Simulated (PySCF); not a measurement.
Magnetic shielding above rings: a mixed set.

NICS is the negative of the GIAO shielding at a point without a nucleus: at the ring centre (0) and 1 Å above and below it (1); zz is the component along the ring normal. Level: GIAO PBE0/pcSseg-1 (PySCF, non-relativistic, gas phase) on the GFN2-xTB geometries, one conformer each. Atom numbers follow the mapped SMILES.

Task: Order these rings by mean NICS(1)zz, lowest (most negative) first (ppm).
A. ring C2–C3–P4–C5–C6–C8 in `[CH3:1][c:2]1[cH:3][p:4][cH:5][c:6]([SiH3:7])[cH:8]1`
B. ring C5–C6–C7 in `[CH3:1][O:2][Si@@H:3]([F:4])[C@@H:5]1[CH2:6][C@H:7]1[CH2:8][CH:9]=[O:10]`
C. ring C3–C4–C5–P6–C7–P12 in `[CH2:1]=[CH:2][c:3]1[cH:4][cH:5][p:6][c:7]([C:8]([F:9])([F:10])[F:11])[p:12]1`
D. ring P2–C3–C4–P5–C8–C9 in `[CH3:1][P:2]1[CH2:3][CH2:4][P:5]([CH3:6])(=[O:7])[CH2:8][CH2:9]1`
E. ring C3–C4–C5–C6–C7–C8 in `[SiH3:1][PH:2][c:3]1[cH:4][cH:5][cH:6][cH:7][cH:8]1`
F. ring C2–C3–C4–C5–C6 in `[NH2:1][CH:2]1[CH2:3][CH2:4][CH2:5][CH2:6]1`
G. ring P2–C5–C6–O7–C8–C9 in `[CH2:1]=[P:2]1([CH2:3][PH2:4])[CH2:5][CH2:6][O:7][CH2:8][CH2:9]1`

Result: E (-27.7), A (-25.9), B (-23.4), C (-22.2), F (-3.6), G (0.5), D (4.9).

```
                        SMILES                                                   ring  NICS(0)  NICS(1)  NICS(1)zz  HOMA  rms pucker (Å)  ring atoms with four or more neighbours
               [SiH3]Pc1ccccc1       6-membered carbocycle; formal bonds all aromatic     -8.0    -11.0      -27.7  0.99            0.00                                        0
             Cc1cpcc([SiH3])c1      6-membered ring with P; formal bonds all aromatic     -6.9    -10.4      -25.9  0.95            0.00                                        0
CO[Si@@H](F)[C@@H]1C[C@H]1CC=O         3-membered carbocycle; formal bonds all single    -45.5     -9.1      -23.4     –            0.00                                        3
         C=Cc1ccpc(C(F)(F)F)p1    6-membered ring with 2 P; formal bonds all aromatic     -6.1     -9.5      -22.2  0.83            0.00                                        0
                      NC1CCCC1         5-membered carbocycle; formal bonds all single     -4.9     -3.8       -3.6     –            0.18                                        5
                C=P1(CP)CCOCC1  6-membered ring with O and P; formal bonds all single     -1.9     -1.5        0.5     –            0.22                                        5
              CP1CCP(C)(=O)CC1      6-membered ring with 2 P; formal bonds all single     -2.8     -2.5        4.9     –            0.33                                        5
```

NICS(0) gives another order. The isotropic NICS(1) gives another order. HOMA uses Krygowski's 1993 parameters; it is left out where a ring has a four-coordinate atom, a triple bond, no multiple bond or a kind of bond without parameters. NICS(1) and NICS(1)zz are means over the two faces.

Time and hardware: 7 timed runs behind this (PBE0/pcSseg-1 NMR shielding; inputs of 17 to 23 atoms) took 14 s to 4 min of wall time each (median 66 s), on one thread of various Arm Neoverse processors (where recorded). Some hosts were shared with other jobs, which can slow a run.
